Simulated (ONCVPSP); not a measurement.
**Before and after: ONCV potential for Fr (Z = 87)**

Fr, optimised norm-conserving Vanderbilt (ONCV), made with ONCVPSP 4.0.1 (LDA (Perdew-Zunger), scalar-relativistic). Core [Xe] 4f14 5d10, reference 6s2 6p6 7s0.75 (charge +0.25). Waves: 6s+7s: rc 3.15 bohr, ncon 4, nbas 9, qcut 3.5 1/bohr, 2 projectors; 6p: rc 2.90 bohr, ncon 4, nbas 7, qcut 5.1 1/bohr, 2 projectors, debl 2.4 Ha; d scattering state at 0.18 Ha: rc 2.85 bohr, ncon 4, nbas 8, qcut 2.9 1/bohr, 1 projector; f scattering state at 0.28 Ha: rc 3.05 bohr, ncon 3, nbas 6, qcut 3.5 1/bohr, 2 projectors, debl 2 Ha. Local part: polynomial inside 2.70 bohr (lpopt 3, dvloc0 1 Ha). Core correction: Teter function, fcfact 4.75, rcfact 1.75.

In the d channel the program set the typed energies aside and used 0.050 Ha.

Change: core correction Teter function, fcfact 4.75, rcfact 0.96.

Cutoffs: the cutoffs (Ha) at which the residual kinetic energy of the hardest occupied pseudo-wave falls to 1 and 0.1 mHa per electron; they do not see the model core or the augmentation charge, which bear on the density cutoff. Errors are all-electron minus pseudo energies relative to the spin-unpolarised reference configuration.

How do hardness, ghosts and transferability respond?

The potential gets neither clearly harder nor softer (6.9 Ha and 8.9 Ha → 6.9 Ha and 8.9 Ha); of the 4 tests that both files solve, the error grows in 0 and shrinks in 2 by more than 15 % and 0.3 meV (median size 1.8 → 0.3 meV); neither file shows a bound ghost. A model core, the more so a compact one, raises the density cutoff, which this test does not measure.

```csv
quantity,base,changed
"cutoff, loose",6.9 Ha,6.9 Ha
"cutoff, tight",8.9 Ha,8.9 Ha
bound ghosts,none,none
GHOST(+) flags under 300 eV,none,none
"error for 6s2 6p6 7s1, meV [ΔE -0.70 eV]",0.0,0.0
"error for 6s2 6p6 7s0, meV [ΔE 3.50 eV]",-3.3,-0.5
"error for 6s2 6p6 7s0.5, meV [ΔE 0.93 eV]",-0.2,0.0
"error for 6s2 6p5 7s1, meV [ΔE 15.75 eV]",-54,-7.5
s: phases at 3.19 bohr within 0.05 rad from the reference energy up to (Ha; the scan ends near 5),1.9,1.9
p: phases at 2.95 bohr within 0.05 rad from the reference energy up to (Ha; the scan ends near 5),4.5,4.5
d: phases at 2.90 bohr within 0.05 rad from the reference energy up to (Ha; the scan ends near 5),n/a,n/a
f: phases at 3.09 bohr within 0.05 rad from the reference energy up to (Ha; the scan ends near 5),0.7,0.7
"rms error of d²Exc/dni dnj with the model core, mHa",2.65,3.38
```

Base: The cutoffs count occupied waves only; projector 2 of the f channel, the hardest unoccupied one, needs 33 Ha at the loose tolerance. Changed file: The cutoffs count occupied waves only; projector 2 of the f channel, the hardest unoccupied one, needs 33 Ha at the loose tolerance.

Cost: two timed runs behind this took 3.8 s of wall time each, on one thread (processor not recorded).
